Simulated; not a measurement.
Results of a calculation; reference values are marked as such.
The thorium ion Th31+, 59 electrons, occupied as [Kr] 4d10 4f13 (the NIST ground configuration).

Level of theory: scalar-relativistic Kohn-Sham, PBEsol, spin-polarised, spherical densities, finite nucleus; open shells are filled with parallel spins first (spin-orbit coupling, left out, can overturn this in heavy ions); Fermi nuclear charge, rms radius 5.7848 fm (a radial shooting solver on a logarithmic mesh with Libxc functionals).

Energy parts (eV):
part                       energy
total                  -706847.81
kinetic                 824516.12
electron-nucleus      -1727146.58
Hartree                 206981.22
exchange-correlation    -11198.57

Orbitals (lengths in bohr, moments of r in powers of bohr):
| orbital | occ. | eigenvalue (eV) | <r^4> |
|---|---|---|---|
| 1s down | 1 | -110819.2 | 2.203e-07 |
| 1s up | 1 | -110819.2 | 2.203e-07 |
| 2s up | 1 | -21306.22 | 0.00003045 |
| 2s down | 1 | -21306.16 | 0.00003045 |
| 2p up | 3 | -17998.17 | 0.00002709 |
| 2p down | 3 | -17998.12 | 0.00002709 |
| 3s up | 1 | -6011.926 | 0.001070 |
| 3s down | 1 | -6010.734 | 0.001070 |
| 3p up | 3 | -5086.701 | 0.001252 |
| 3p down | 3 | -5085.452 | 0.001251 |
| 3d up | 5 | -4256.519 | 0.0009599 |
| 3d down | 5 | -4255.545 | 0.0009592 |
| 4s up | 1 | -2152.523 | 0.02082 |
| 4s down | 1 | -2150.765 | 0.02083 |
| 4p up | 3 | -1844.538 | 0.02776 |
| 4p down | 3 | -1842.887 | 0.02779 |
| 4d up | 5 | -1526.501 | 0.03310 |
| 4d down | 5 | -1524.875 | 0.03315 |
| 4f up | 7 | -1189.667 | 0.03312 |
| 4f down | 6 | -1187.847 | 0.03322 |

The highest occupied level is 4f down at -1187.8 eV. The density falls to 0.001 e/bohr^3 at r = 1.14 bohr. Summed over all electrons, <r^2> = 4.873 bohr^2, which gives a Langevin (diamagnetic) susceptibility term of -3.86 x 10^-6 cm^3/mol. The spin density at the nucleus is -14.97 e/bohr^3 (1s 0.03, 2s -3.34, 3s -26.05, 4s 14.38). The electron density at the nucleus is 5.709e+06 e/bohr^3 (large components only). Spin moment in Bohr magnetons: 1.

Timing: the calculation behind this needed 0.2 s of wall time on one thread (processor not recorded).
